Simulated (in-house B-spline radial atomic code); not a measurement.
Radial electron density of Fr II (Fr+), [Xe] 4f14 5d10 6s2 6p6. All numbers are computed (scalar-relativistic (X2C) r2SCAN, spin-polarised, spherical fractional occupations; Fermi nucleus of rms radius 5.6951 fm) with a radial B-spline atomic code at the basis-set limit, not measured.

One-electron X2C: radii and densities carry no picture-change correction, so inner-shell <1/r> comes out high (for 1s by about 2 % at Z = 33, 5 % at 54, 10 % at 75, 30 % at 118) and <r> low.

Columns: r (bohr), 4πr²n(r) (electrons per bohr), bar.

```
 0.00023    4.564 #
0.000287    6.094 ##
0.000358    8.081 ##
0.000447    10.67 ###
0.000558       14 ####
0.000697    18.29 #####
0.000871    23.75 ######
 0.00109    30.65 ########
 0.00136    39.07 ##########
 0.00169    49.04 #############
 0.00211    61.01 ################
 0.00264    74.71 ####################
  0.0033    89.43 #######################
 0.00412    104.1 ###########################
 0.00514    117.1 ###############################
 0.00641    126.6 #################################
 0.00801    130.7 ##################################
    0.01    128.2 ##################################
  0.0125    120.3 ################################
  0.0156    111.4 #############################
  0.0195    108.5 ############################
  0.0243    117.7 ###############################
  0.0303    138.8 ####################################
  0.0379    161.1 ##########################################
  0.0473    167.6 ############################################
   0.059    152.6 ########################################
  0.0737    133.3 ###################################
   0.092    135.9 ####################################
   0.115    155.8 #########################################
   0.143    153.7 ########################################
   0.179    117.5 ###############################
   0.223    93.23 ########################
   0.279    104.9 ############################
   0.348    108.5 ############################
   0.435    77.16 ####################
   0.543    44.88 ############
   0.678    33.87 #########
   0.846    28.67 ########
    1.06    18.95 #####
    1.32    11.07 ###
    1.65    7.414 ##
    2.06    5.235 #
    2.57    2.966 #
     3.2    1.193 
       4   0.3055 
    4.99  0.04732 
    6.24 0.003902 
    7.79 0.0001582
```

On this grid the curve has 4 maxima, near 0.00801, 0.0473, 0.115, 0.348 bohr.

The 6p up radial function P(r) = rR(r), positive near the nucleus:

| r (bohr) | P |
| --- | --- |
| 0.000558 | 0.0009505 |
| 0.000871 | 0.001752 |
| 0.00136 | 0.00329 |
| 0.00211 | 0.006202 |
| 0.0033 | 0.01189 |
| 0.00514 | 0.0225 |
| 0.00801 | 0.04137 |
| 0.0125 | 0.07164 |
| 0.0195 | 0.1101 |
| 0.0303 | 0.134 |
| 0.0473 | 0.09088 |
| 0.0737 | -0.05635 |
| 0.115 | -0.1815 |
| 0.179 | -0.01431 |
| 0.279 | 0.255 |
| 0.435 | -0.02342 |
| 0.678 | -0.3953 |
| 1.06 | 0.09004 |
| 1.65 | 0.7272 |
| 2.57 | 0.6388 |
| 4 | 0.2201 |
| 6.24 | 0.02542 |

Cost: a run of the calculation behind this took 0.82 s on one thread (processor not recorded).
